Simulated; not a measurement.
All-electron atom: the gadolinium ion Gd2+ in [Xe] 4f7 5d1. Method: scalar-relativistic Kohn-Sham, PBE, spin-unpolarised, spherical densities, point nucleus; computed with a radial shooting solver on a logarithmic mesh with Libxc functionals.

Normalised radial functions P(r) = r R(r), r in bohr:

r	6p
0.001977	0.0011
0.00268	0.0019
0.003661	0.0032
0.005001	0.0054
0.006778	0.0089
0.00926	0.0146
0.01255	0.0230
0.01714	0.0355
0.02342	0.0515
0.03174	0.0681
0.04337	0.0790
0.05877	0.0719
0.08029	0.0335
0.1097	-0.0359
0.1487	-0.1011
0.2031	-0.1023
0.2752	-0.0026
0.376	0.1354
0.5137	0.1533
0.6962	-0.0117
0.9512	-0.2294
1.289	-0.2762
1.761	-0.0635
2.406	0.2913
3.261	0.5436
4.455	0.5315
6.037	0.3064
8.248	0.0939
11.27	0.0134

6p (empty): eigenvalue -10.730 eV, 4 radial nodes at r = 0.0945, 0.277, 0.685, 1.87 bohr, <r> = 4.15 bohr, 90 % of the charge inside 5.94 bohr.

Cost: the run behind this needed 0.15 s of wall time on one thread of Arm Neoverse V2. The host was shared, so the time is rough.
